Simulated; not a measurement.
Harmonic frequencies (cm⁻¹) at PBE0-D4/def2-TZVP from the program: 59, 66, 76, 111, 150, 153, 299, 383, 386, 493, 494, 625, 830, 928, 928, 2246, 2273, 2274.

(1) Which molecule is it?
A. `[F][Sn]([SiH3])([Cl])[Cl]`
B. `[CH3][Sn]([F])([F])[Br]`
C. `[F][SnH]([F])[O][SiH3]`
D. `[F][Sn]([F])([SiH3])[Cl]`

Results:

(1) A.

Wall-clock times of runs on species here: PBE0-D4/def2-TZVP vibrational analysis (4 runs), 71 s to 2.6 min each. They ran on 4 threads of Arm Neoverse V1 or Arm Neoverse V2 (where recorded). Some shared hosts; development build.
